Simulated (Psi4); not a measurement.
Interaction energy of BCl3 ··· F2 (SMILES ClB(Cl)Cl and FF). Monomers: optimised at B3LYP-D3(BJ) (def2-TZVP), held rigid. Orientation: lowest of the rigid-body minima from ten starts at GFN2-xTB. Only R, the distance of the centres of mass, is varied, so the lowest point isn't the relaxed dimer.

PBE/def2-TZVP, counterpoise-corrected (Psi4); PBE-D3(BJ)/def2-TZVP, counterpoise-corrected (Psi4); B3LYP-D3(BJ)/def2-TZVP, counterpoise-corrected (Psi4); SAPT0/jun-cc-pVDZ, frozen core (Psi4).

Interaction energies in kcal/mol; the last columns give the difference from SAPT0:

```csv
R / Å,PBE/def2-TZVP,PBE-D3(BJ)/def2-TZVP,B3LYP-D3(BJ)/def2-TZVP,SAPT0/jun-cc-pVDZ,PBE/def2-TZVP − SAPT0/jun-cc-pVDZ,PBE-D3(BJ)/def2-TZVP − SAPT0/jun-cc-pVDZ,B3LYP-D3(BJ)/def2-TZVP − SAPT0/jun-cc-pVDZ
2.78,2.39,1.26,1.42,2.27,0.12,-1.01,-0.85
3.00,0.75,-0.23,-0.09,0.66,0.09,-0.89,-0.75
3.20,0.10,-0.74,-0.57,0.03,0.06,-0.78,-0.60
3.39,-0.16,-0.87,-0.66,-0.21,0.05,-0.66,-0.45
3.63,-0.25,-0.81,-0.59,-0.30,0.05,-0.52,-0.29
3.81,-0.24,-0.71,-0.49,-0.29,0.04,-0.42,-0.20
4.12,-0.19,-0.52,-0.34,-0.23,0.04,-0.29,-0.11
4.40,-0.13,-0.38,-0.25,-0.17,0.04,-0.20,-0.08
4.86,-0.06,-0.21,-0.16,-0.11,0.04,-0.10,-0.05
5.58,-0.01,-0.08,-0.08,-0.05,0.03,-0.03,-0.03
6.63,0.00,-0.03,-0.03,-0.02,0.02,-0.01,-0.01
7.86,0.00,-0.01,-0.01,-0.01,0.01,0.00,0.00
```

PBE/def2-TZVP is furthest from SAPT0/jun-cc-pVDZ at 2.78 (0.12 kcal/mol, above); its mean absolute difference over the points is 0.05 kcal/mol.

PBE-D3(BJ)/def2-TZVP is furthest from SAPT0/jun-cc-pVDZ at 2.78 (-1.01 kcal/mol, below); its mean absolute difference over the points is 0.41 kcal/mol.

B3LYP-D3(BJ)/def2-TZVP is furthest from SAPT0/jun-cc-pVDZ at 2.78 (-0.85 kcal/mol, below); its mean absolute difference over the points is 0.29 kcal/mol.
